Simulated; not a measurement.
Species: Xe38+. Configuration: [Ne] 3s2 3p4. All-electron calculation, scalar-relativistic Kohn-Sham, PBE, spin-polarised, spherical densities, finite nucleus; open shells are filled with parallel spins first (spin-orbit coupling, left out, can overturn this in heavy ions); Fermi nuclear charge, rms radius 4.7859 fm. Program: a radial shooting solver on a logarithmic mesh with Libxc functionals.

Normalised radial functions P(r) = r R(r), r in bohr:

```
   r/bohr * 2p up, o 2p down, + 3p up (the largest magnitude, 3.1, reaches the edge; | marks zero, & curves that meet)
 0.001787                             &
 0.001983                             &
 0.002218                             &
 0.002481                             &
 0.002753                             &
 0.003079                             &
 0.003417                             &
 0.003821                             +&
 0.004274                             +&
 0.004743                             +&
 0.005305                             |&
 0.005934                             |&
 0.006584                             |&
 0.007364                             |+&
 0.008171                             |+&
  0.00914                             |+ &
  0.01022                             | +&
  0.01134                             | + &
  0.01269                             | + &
  0.01408                             |  + &
  0.01575                             |  +  &
  0.01761                             |   +  &
  0.01954                             |   +   &
  0.02186                             |    +    &
  0.02445                             |     +    &
  0.02713                             |      +     &
  0.03035                             |       +      &
  0.03367                             |       +       &
  0.03766                             |        +        &
  0.04212                             |         +         &
  0.04674                             |          +          &
  0.05228                             |          +            &
  0.05848                             |          +             &
  0.06489                             |          +              &
  0.07258                             |         +                &
  0.08053                             |        +                 &
  0.09007                             |      +                  &
   0.1007                             |    +                   &
   0.1118                             | +                    &
    0.125                            +|                    &
   0.1387                        +    |                 &
   0.1552                    +        |              &
   0.1736                 +           |           &
   0.1926              +              |        &
   0.2154           +                 |      &
    0.241          +                  |    &
   0.2674          +                  |  &
   0.2991            +                | &
   0.3318              +              |&
   0.3712                +            |&
   0.4151                   +         &
   0.4606                      +      &
   0.5152                         +   &
   0.5763                          +  &
   0.6395                            +&
   0.7153                            +&
   0.7936                             &
   0.8877                             &
```

2p up: eigenvalue -6969.0 eV, 0 radial nodes, <r> = 0.0989 bohr, 90 % of the charge inside 0.160 bohr. 2p down: eigenvalue -6964.1 eV, 0 radial nodes, <r> = 0.0989 bohr, 90 % of the charge inside 0.160 bohr. 3p up: eigenvalue -2719.6 eV, 1 radial node at r = 0.120 bohr, <r> = 0.269 bohr, 90 % of the charge inside 0.398 bohr.

Timing: the run behind this took 0.13 s on one thread (processor not recorded).
